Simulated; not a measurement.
Consider the redistribution: `C#CN(C)[SiH3]` + `FC1=N[SiH]1F` → `C#CN(C)[SiH2]F` + `FC1=N[SiH2]1`.

Gas-phase electronic energies from the program, PBE0-D4/def2-TZVP geometries. CCSD(T)/CBS is the MP2 limit (def2-TZVPP, def2-QZVPP) plus CCSD(T) − MP2 in def2-TZVPP, frozen cores. Functionals use def2-TZVPP. Each species was taken in one conformer, which may not be the lowest.

(1) Is it downhill or uphill in electronic energy at CCSD(T)/CBS, and by how much? (An estimate is asked.)

(2) What do these levels give: PBE0-D4, ωB97M-V, PBE, CCSD(T)/def2-TZVPP, SCS-MP2/def2-QZVPP, MP2/CBS(def2)? (An estimate is asked.)

Largest T1 diagnostic among the species: 0.016.

Results:

(1) The program gave: Downhill: ΔE = -3.6 kcal/mol.

(2) The program gave: PBE0-D4 -2.8, ωB97M-V -2.9, PBE -3.2, CCSD(T)/def2-TZVPP -3.4, SCS-MP2/def2-QZVPP -3.5, MP2/CBS(def2) -3.5 kcal/mol.

In def2-TZVPP, CCSD(T) changes the Hartree–Fock value by −1.0 kcal/mol (the triples alone add −0.2 kcal/mol) and MP2 changes it by −0.8 kcal/mol.

Wall times of runs on species here (6 to 12 atoms): PBE0-D4/def2-TZVPP single point (4 runs), 1.6 to 3.6 s each; CCSD(T)/def2-TZVPP single point (4 runs), 21 s to 4.9 min each. They ran on 2 to 4 threads of various AMD EPYC and Arm Neoverse processors. The hosts were shared with other jobs. The program was a development build.
